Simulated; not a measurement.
Species: As IV. Configuration: [Ar] 3d10 4s2. All-electron calculation, non-relativistic Kohn-Sham, exchange-only r2SCAN, spin-polarised, spherical densities, point nucleus; meta-GGA in the generalised Kohn-Sham scheme. Program: a radial shooting solver on a logarithmic mesh with Libxc functionals.

Local quantities along the radius. ELF = 1/(1 + alpha^2) is the electron localisation function; alpha = (tau - tau_W)/tau_unif compares the Pauli kinetic energy density with that of the uniform gas (summed over spins); s = |grad rho|/(2 (3 pi^2)^(1/3) rho^(4/3)) is the reduced gradient; 4 pi r^2 rho is in e/bohr.

| r (bohr) | ELF | alpha | s | 4 pi r^2 rho |
|---|---|---|---|---|
| 0.001973 | 1.000 | 0.01674 | 0.3823 | 1.062 |
| 0.002261 | 1.000 | 0.01717 | 0.3847 | 1.367 |
| 0.002569 | 1.000 | 0.01765 | 0.3873 | 1.731 |
| 0.002944 | 1.000 | 0.01824 | 0.3904 | 2.216 |
| 0.003372 | 1.000 | 0.01895 | 0.3941 | 2.828 |
| 0.003833 | 1.000 | 0.01974 | 0.3980 | 3.544 |
| 0.004391 | 1.000 | 0.02075 | 0.4028 | 4.483 |
| 0.004991 | 1.000 | 0.02189 | 0.4081 | 5.567 |
| 0.005718 | 0.999 | 0.02335 | 0.4145 | 6.965 |
| 0.006499 | 0.999 | 0.02504 | 0.4215 | 8.546 |
| 0.007445 | 0.999 | 0.02725 | 0.4300 | 10.54 |
| 0.00853 | 0.999 | 0.03004 | 0.4400 | 12.88 |
| 0.009695 | 0.999 | 0.03335 | 0.4509 | 15.41 |
| 0.01111 | 0.999 | 0.03786 | 0.4644 | 18.44 |
| 0.01262 | 0.998 | 0.04340 | 0.4792 | 21.57 |
| 0.01446 | 0.997 | 0.05121 | 0.4975 | 25.10 |
| 0.01657 | 0.996 | 0.06190 | 0.5189 | 28.72 |
| 0.01883 | 0.994 | 0.07582 | 0.5422 | 32.03 |
| 0.02158 | 0.991 | 0.09685 | 0.5710 | 35.22 |
| 0.02452 | 0.984 | 0.1256 | 0.6019 | 37.68 |
| 0.0281 | 0.971 | 0.1714 | 0.6388 | 39.47 |
| 0.03219 | 0.945 | 0.2421 | 0.6784 | 40.21 |
| 0.03658 | 0.894 | 0.3450 | 0.7154 | 39.88 |
| 0.04191 | 0.791 | 0.5133 | 0.7475 | 38.54 |
| 0.04764 | 0.642 | 0.7467 | 0.7592 | 36.66 |
| 0.05458 | 0.465 | 1.073 | 0.7343 | 34.55 |
| 0.06203 | 0.342 | 1.386 | 0.6610 | 33.08 |
| 0.07107 | 0.290 | 1.566 | 0.5360 | 32.76 |
| 0.08142 | 0.317 | 1.469 | 0.4035 | 34.14 |
| 0.09254 | 0.412 | 1.196 | 0.3169 | 36.98 |
| 0.106 | 0.559 | 0.8891 | 0.2869 | 41.02 |
| 0.1205 | 0.685 | 0.6787 | 0.3083 | 44.71 |
| 0.138 | 0.767 | 0.5509 | 0.3652 | 47.12 |
| 0.1582 | 0.794 | 0.5096 | 0.4437 | 46.79 |
| 0.1798 | 0.766 | 0.5528 | 0.5282 | 43.63 |
| 0.2059 | 0.656 | 0.7239 | 0.6140 | 37.92 |
| 0.2341 | 0.468 | 1.065 | 0.6557 | 31.88 |
| 0.2682 | 0.287 | 1.576 | 0.5951 | 26.76 |
| 0.3048 | 0.235 | 1.802 | 0.4291 | 24.57 |
| 0.3492 | 0.316 | 1.472 | 0.2576 | 25.28 |
| 0.4001 | 0.505 | 0.9909 | 0.2073 | 27.93 |
| 0.4547 | 0.665 | 0.7091 | 0.2485 | 30.25 |
| 0.5209 | 0.754 | 0.5714 | 0.3344 | 30.67 |
| 0.5921 | 0.777 | 0.5360 | 0.4330 | 28.42 |
| 0.6783 | 0.754 | 0.5715 | 0.5532 | 23.70 |
| 0.7771 | 0.678 | 0.6884 | 0.6929 | 17.86 |
| 0.8832 | 0.550 | 0.9043 | 0.8391 | 12.60 |
| 1.012 | 0.373 | 1.298 | 0.9874 | 8.179 |
| 1.15 | 0.237 | 1.792 | 1.073 | 5.354 |
| 1.318 | 0.182 | 2.123 | 1.071 | 3.551 |
| 1.51 | 0.218 | 1.893 | 1.038 | 2.521 |
| 1.716 | 0.358 | 1.338 | 1.092 | 1.887 |
| 1.966 | 0.596 | 0.8226 | 1.314 | 1.339 |
| 2.234 | 0.772 | 0.5438 | 1.712 | 0.8835 |
| 2.56 | 0.871 | 0.3848 | 2.414 | 0.4919 |
| 2.909 | 0.913 | 0.3087 | 3.515 | 0.2401 |
| 3.333 | 0.929 | 0.2772 | 5.560 | 0.09131 |
| 3.818 | 0.923 | 0.2889 | 9.431 | 0.02734 |
| 4.34 | 0.887 | 0.3578 | 16.69 | 0.006877 |
| 4.972 | 0.747 | 0.5819 | 33.52 | 0.001186 |
| 5.651 | 0.440 | 1.128 | 71.19 | 0.0001668 |

On this mesh the ELF has minima near r = 0.071, 0.30, 1.3 bohr, which separate the shells, and maxima near 0.16 (0.79), 0.59 (0.78), 3.3 (0.93).

Time and hardware: the run behind this took 0.13 s (wall time) on one thread (processor not recorded).
